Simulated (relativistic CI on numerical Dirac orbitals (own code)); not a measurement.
# Radial parameters of Bh24+

These numbers are calculated, not measured: Dirac-Coulomb-Breit CI, separate exchange-only KLI orbitals for each configuration, model QED, unscaled Slater integrals (own radial code, finite nucleus).

Slater integrals F^k, G^k are unscaled and averaged over j, outside the closed core [Xe] 4f14 5d10; ζ comes from projecting the Hamiltonian with its Breit term on Σ l·s of the shell.

- 5f3.6s2: F^2(5f,5f) = 152620, F^4(5f,5f) = 103810, F^6(5f,5f) = 78099, ζ(5f) = 13034 cm⁻¹; <r>(5f) = 0.6721, <r^2>(5f) = 0.5132 (bohr units).
- 5f5: F^2(5f,5f) = 151740, F^4(5f,5f) = 103200, F^6(5f,5f) = 77624, ζ(5f) = 12686 cm⁻¹; <r>(5f) = 0.6767, <r^2>(5f) = 0.5201 (bohr units).
- 5f4.6s: F^2(5f,5f) = 152140, F^4(5f,5f) = 103470, F^6(5f,5f) = 77839, ζ(5f) = 12860, G^3(5f,6s) = 56822 cm⁻¹; <r>(5f) = 0.6745, <r^2>(5f) = 0.5169, <r>(6s) = 0.887, <r^2>(6s) = 0.8721 (bohr units).

Averages of the first 10 configurations, taken without configuration mixing, which lowers the lowest level and can move excited configurations by several eV; other configurations of the list can lie among them:

```
Configuration  Parity  States  Average energy above the lowest level (eV)
      5f3.6s2     odd     364                                        13.8
          5f5     odd    2002                                        37.9
       5f4.6s    even    2002                                        24.5
    5f3.6s.6p    even    4368                                        91.0
   5f2.6s2.6p     odd     546                                        80.6
       5f4.6p     odd    6006                                       104.0
   5f2.6s2.5g    even    1638                                       195.0
   5f2.6s.6p2    even    2730                                       160.2
   5f2.6s2.6d    even     910                                       171.0
 5f.6s2.6p.6d    even     840                                       241.0
```

Timing: the calculation behind this needed 4 s on one thread of Arm Neoverse N1. The host was shared with other jobs.
